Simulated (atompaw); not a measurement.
# A failed generation for At (Z = 85)

Input:

```
At 85
LDA-PW scalarrelativistic loggrid 2001 logderivrange -3 5 201
6 6 5 4 0 0
6 1 5
0 0 0
c
c
c
c
c
v
c
c
c
c
v
c
c
c
c
1
2.14 1.96 1.96 1.16
y
-0.4
n
y
0.4
n
custom polynom gramschmidtortho besselshape
bessel
2.14
1.68
2.14
2.14
PWSCFOUT
UPFDX 0.0125d0 UPFXMIN -7.d0 UPFZMESH 85.d0
END
```

```bash
atompaw < At.input > At.log
```

End of the output:

```
    rc_core =    1.1641568082284690
   Vloc: truncated form - Vps(r)=A.sin(qr)/r for r<rc
   Projector type: polynomial pseudization + Gram-Schmidt ortho.
   Bessel compensation charge shape zeroed at   1.9669E+00

 Number of basis functions     4
 No.   n  nodes  l      Energy         Cp coeff         Occ
  1    6    5    0   -0.1445149E+01  0.1000000E+01  0.2000000E+01
  2  999    6    0   -0.4000000E+00  0.1313182E+02  0.0000000E+00
  3    6    4    1   -0.5033596E+00  0.1000000E+01  0.5000000E+01
  4  999    5    1    0.4000000E+00  0.1395533E-02  0.0000000E+00

 Eigenvalues of overlap operator (in the basis of projectors):
    1       -1.78369177E-02
    2        1.52091588E-01
    3        3.24307144E+00
    4        1.11016239E+01

The overlap operator has at least one negative eigenvalue!
It might be not positive definite...
Program is stopping.
This probably means that your projectors are too similar
or that your PAW basis is incomplete.
Advice: try to change your input parameters (f.i. : reference energies).
```

Task: Why did it fail, and what change makes it run?

Result: The run stopped because the overlap operator built from these waves and projectors is not positive definite. A run that differs only in the following succeeds: all radii scaled by about 1.07 (s 2.30, p 2.30 bohr); local potential bessel scheme, radius 2.10 bohr; augmentation besselshape compensation charge, radius 2.10 bohr; PAW radius 2.30 bohr; waves and projectors: custom polynom gramschmidtortho; core correction smooth core density matched at 1.25 bohr. The answer isn't unique; the calculation gave this one.

Timing: of two timed runs behind this (1 unconverged or failed), the shorter lasted 5.5 s of wall time and the longer 5.7 s, on one thread (processor not recorded).
